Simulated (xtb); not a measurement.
C3H12GaN, charge +1, doublet, at a GFN2-xTB geometry (such geometries of metal compounds can be far from the true shape) (a state made from the parent by changing its charge; the spin is typed, not shown lowest); xtb with GFN2-xTB.

Here is a job for xtb.
```
$ xtb mol.xyz --gfn 2 --chrg 1 --uhf 1 --acc 30 --json

# file mol.xyz
17

Ga    -0.12761066     0.06791887     0.10556535
C      0.09846380     2.11743806    -0.15772652
H      1.10663827     2.40200402     0.14550095
H     -0.63499817     2.62854333     0.46604024
H     -0.07419232     2.35843155    -1.20721581
C      0.47057043    -0.72886457     1.93691320
H      1.45108753    -0.32414651     2.18851695
H      0.50517334    -1.81505422     1.84998325
H     -0.26012447    -0.43625862     2.69065837
C     -1.80663314    -0.82594036    -0.74716333
H     -2.68370503    -0.51417658    -0.18039539
H     -1.69083510    -1.90863866    -0.69301676
H     -1.89089646    -0.49196369    -1.78154306
N      1.47170395    -0.69824946    -1.22470485
H      1.51099486    -1.71946812    -1.23639879
H      2.39805141    -0.37325413    -0.94028634
H      1.34240269    -0.39955609    -2.19357585
```

Question: Write the output that xtb gives for this input, abridged.

Answer: 
```
   ID    Z sym.   atoms
    1   31 Ga     1
    2    6 C      2, 6, 10
    3    1 H      3-5, 7-9, 11-13, 15-17
    4    7 N      14

           -------------------------------------------------
          |                Calculation Setup                |
           -------------------------------------------------

           -------------------------------------------------
          |                 G F N 2 - x T B                 |
           -------------------------------------------------

          ...................................................
          :                      SETUP                      :
          :.................................................:
          :  # basis functions                  38          :
          :  # atomic orbitals                  37          :
          :  # shells                           23          :
          :  # electrons                        31          :
          :  max. iterations                   250          :
          :  Hamiltonian                  GFN2-xTB          :
          :  restarted?                      false          :
          :  GBSA solvation                  false          :
          :  PC potential                    false          :
          :  electronic temp.          300.0000000     K    :
          :  accuracy                   30.0000000          :
          :  -> integral cutoff          0.2000000E+02      :
          :  -> integral neglect         0.3000000E-06      :
          :  -> SCF convergence          0.3000000E-04 Eh   :
          :  -> wf. convergence          0.3000000E-02 e    :
          :  Broyden damping             0.4000000          :
          :  net charge                          1          :
          :  unpaired electrons                  1          :
          ...................................................

 iter      E             dE          RMSdq      gap      omega  full diag
   1    -16.2441675 -0.162442E+02  0.380E+00    6.30       0.0  T
   2    -16.3314256 -0.872582E-01  0.517E+00    5.76       1.0  T
   3    -16.3438706 -0.124450E-01  0.432E+00    5.79       1.0  T
   4    -16.3059433  0.379272E-01  0.435E+00    5.65       1.0  T
   5    -16.3219656 -0.160223E-01  0.277E+00    5.69       1.0  T
   6    -16.3290946 -0.712894E-02  0.200E+00    5.75       1.0  T
   7    -16.3605097 -0.314151E-01  0.119E+00    5.89       1.0  T
   8    -16.3656609 -0.515123E-02  0.876E-01    5.90       1.0  T
   9    -16.3763096 -0.106487E-01  0.171E-01    5.92       1.0  T
  10    -16.3766251 -0.315491E-03  0.798E-02    5.94       1.0  T
  11    -16.3766544 -0.292403E-04  0.181E-02    5.94       1.3  T
  12    -16.3765852  0.691964E-04  0.766E-02    5.93       1.0  T
  13    -16.3766431 -0.579722E-04  0.329E-02    5.94       1.0  T
  14    -16.3766547 -0.115231E-04  0.172E-02    5.93       1.4  T

   *** convergence criteria satisfied after 14 iterations ***

         :::::::::::::::::::::::::::::::::::::::::::::::::::::
         ::                     SUMMARY                     ::
         :::::::::::::::::::::::::::::::::::::::::::::::::::::
         :: total energy             -16.162850848006 Eh    ::
         :: gradient norm              0.000305396496 Eh/a0 ::
         :: HOMO-LUMO gap              5.934761759063 eV    ::
         ::.................................................::
         :: SCC energy               -16.376579721699 Eh    ::
         :: -> isotropic ES            0.095225886880 Eh    ::
         :: -> anisotropic ES         -0.010356049072 Eh    ::
         :: -> anisotropic XC          0.012457046284 Eh    ::
         :: -> dispersion             -0.007705923737 Eh    ::
         :: repulsion energy           0.213728873692 Eh    ::
         :: add. restraining           0.000000000000 Eh    ::
         :: total charge               1.000000000000 e     ::
         :::::::::::::::::::::::::::::::::::::::::::::::::::::

           -------------------------------------------------
          |                Property Printout                |
           -------------------------------------------------

    * Orbital Energies and Occupations

         #    Occupation            Energy/Eh            Energy/eV
      -------------------------------------------------------------
         1        2.0000           -0.8104735             -22.0541
       ...           ...                  ...                  ...
         4        2.0000           -0.7351147             -20.0035
         5        2.0000           -0.7179065             -19.5352
         6        2.0000           -0.7178327             -19.5332
         7        2.0000           -0.6979272             -18.9916
         8        2.0000           -0.6323490             -17.2071
         9        2.0000           -0.6311937             -17.1757
        10        2.0000           -0.6309742             -17.1697
        11        2.0000           -0.6268006             -17.0561
        12        2.0000           -0.6260181             -17.0348
        13        2.0000           -0.6240003             -16.9799
        14        2.0000           -0.6185999             -16.8330
        15        1.5289           -0.5470413             -14.8858
        16        1.4711           -0.5468218             -14.8798 (HOMO)
        17                         -0.3287233              -8.9450 (LUMO)
        18                         -0.2267360              -6.1698
        19                         -0.1412961              -3.8449
        20                         -0.1361263              -3.7042
        21                         -0.1213079              -3.3010
        22                         -0.0699467              -1.9033
        23                         -0.0648275              -1.7640
        24                          0.0040603               0.1105
        25                          0.0147499               0.4014
        26                          0.0153140               0.4167
        27                          0.0234543               0.6382
       ...                                ...                  ...
        37                          0.9584864              26.0817
      -------------------------------------------------------------
                  HL-Gap            0.2180985 Eh            5.9348 eV
             Fermi-level           -0.4923520 Eh          -13.3976 eV

     #   Z          covCN         q      C6AA      α(0)
     1  31 Ga       3.198     0.062   217.190    33.049
     2   6 C        3.615    -0.139    23.731     7.029
     3   1 H        0.924     0.107     1.719     2.051
     4   1 H        0.925     0.107     1.722     2.052
     5   1 H        0.924     0.107     1.718     2.050
     6   6 C        3.613    -0.137    23.699     7.026
     7   1 H        0.925     0.108     1.716     2.048
     8   1 H        0.925     0.108     1.713     2.046
     9   1 H        0.925     0.108     1.715     2.048
    10   6 C        3.614    -0.137    23.701     7.027
    11   1 H        0.925     0.108     1.716     2.048
    12   1 H        0.925     0.108     1.711     2.046
    13   1 H        0.925     0.108     1.717     2.049
    14   7 N        3.255    -0.305    27.846     7.837
    15   1 H        0.859     0.229     0.968     1.542
    16   1 H        0.859     0.229     0.968     1.541
    17   1 H        0.859     0.229     0.968     1.541

 Mol. C6AA /au·bohr⁶  :       2372.623062
 Mol. C8AA /au·bohr⁸  :      93568.018178
 Mol. α(0) /au        :         85.032177

Wiberg/Mayer (AO) data.
largest (>0.10) Wiberg bond orders for each atom

 ---------------------------------------------------------------------------
     #   Z sym  total        # sym  WBO       # sym  WBO       # sym  WBO
 ---------------------------------------------------------------------------
     1  31 Ga   3.244 --     2 C    0.738    10 C    0.723     6 C    0.722
                            14 N    0.514
     2   6 C    3.670 --     4 H    0.927     5 H    0.923     3 H    0.923
                             1 Ga   0.738
     3   1 H    0.982 --     2 C    0.923
     4   1 H    0.984 --     2 C    0.927
     5   1 H    0.982 --     2 C    0.923
     6   6 C    3.653 --     9 H    0.928     7 H    0.924     8 H    0.924
                             1 Ga   0.722
     7   1 H    0.982 --     6 C    0.924
     8   1 H    0.982 --     6 C    0.924
     9   1 H    0.984 --     6 C    0.928
    10   6 C    3.654 --    11 H    0.928    13 H    0.924    12 H    0.924
                             1 Ga   0.723
    11   1 H    0.984 --    10 C    0.928
    12   1 H    0.982 --    10 C    0.924
    13   1 H    0.982 --    10 C    0.924
    14   7 N    3.384 --    15 H    0.923    16 H    0.923    17 H    0.923
                             1 Ga   0.514
    15   1 H    0.947 --    14 N    0.923
    16   1 H    0.947 --    14 N    0.923
    17   1 H    0.947 --    14 N    0.923
 ---------------------------------------------------------------------------

Topologies differ in total number of bonds
Writing topology from bond orders to xtbtopo.mol

molecular dipole:
                 x           y           z       tot (Debye)
 q only:        0.882      -0.446      -0.731
   full:        1.061      -0.529      -0.880       3.753
molecular quadrupole (traceless):
                xx          xy          yy          xz          yz          zz
 q only:        1.060      -1.333      -1.200      -2.542       1.112       0.140
  q+dip:        1.373      -1.752      -1.544      -3.305       1.460       0.171
   full:        1.840      -2.352      -2.131      -4.230       1.960       0.292

           -------------------------------------------------
          | TOTAL ENERGY              -16.162850848006 Eh   |
          | GRADIENT NORM               0.000305396496 Eh/α |
          | HOMO-LUMO GAP               5.934761759063 eV   |
           -------------------------------------------------

normal termination of xtb
```
